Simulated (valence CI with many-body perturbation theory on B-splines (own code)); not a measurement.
## Energy levels of Es⁷⁸⁺

Calculated by relativistic CI+MBPT: three valence electrons over a frozen Dirac-Fock core [Ar], a basis of 9 s, 9 p, 10 d, 8 f, 5 g, 3 h, 1 i functions for each j, with the one-electron correlation potential Σ1, the two-electron term Σ2, the three-electron term Σ3, Breit, model QED; selected CI, second order for the rest (own B-spline code, finite nucleus).

No measured spectrum was set against this ion. As an estimate, large intervals hold to a few tenths of a per cent, small ones and those within an open d or f shell to about a per cent. Only levels of the ground parity were solved; by the run's estimate the other parity begins above the list, which can be wrong where configurations are misplaced.

Levels 1 to 7 of 7, with energies above the lowest level, (3d3/2^3) J=3/2. "Leading %" is the weight of the configuration and term that name the level; weights of strongly mixed levels are sums over their largest components and can fall short. In the jj column 3d3/2^4 stands for four electrons in 3d with j = 3/2.

```
No.  Configuration  Term    J  E (cm⁻¹)  Leading %  Second component      g             Leading jj
  1            3d³    ²D  3/2         0         44       37 % 3d³ ⁴F  0.751        3d3/2^3 (100 %)
  2            3d³    ⁴F  5/2   2232200         77       20 % 3d³ ²D  1.049  3d3/2^2 3d5/2 (100 %)
  3            3d³    ⁴P  3/2   2301500         38       35 % 3d³ ⁴F  1.132  3d3/2^2 3d5/2 (100 %)
  4            3d³    ²H  9/2   2326300         51       40 % 3d³ ²G  1.006  3d3/2^2 3d5/2 (100 %)
  5            3d³    ²G  7/2   2344800         51       26 % 3d³ ²F  1.013  3d3/2^2 3d5/2 (100 %)
  6            3d³    ⁴P  1/2   2364000         55       45 % 3d³ ²P  1.744  3d3/2^2 3d5/2 (100 %)
  7            3d³    ²D  5/2   2661500         54       25 % 3d³ ²F  1.177  3d3/2^2 3d5/2 (100 %)
```

The ionisation energy to 3d² ³F2 of the next ion comes out as 10596 eV (NIST: 10590 ± 120 eV (theoretical)). All 7 levels together are meant to be complete up to 2767900 cm⁻¹.

The run behind this took 26 s on one thread of Arm Neoverse V2. The host was shared with other jobs.
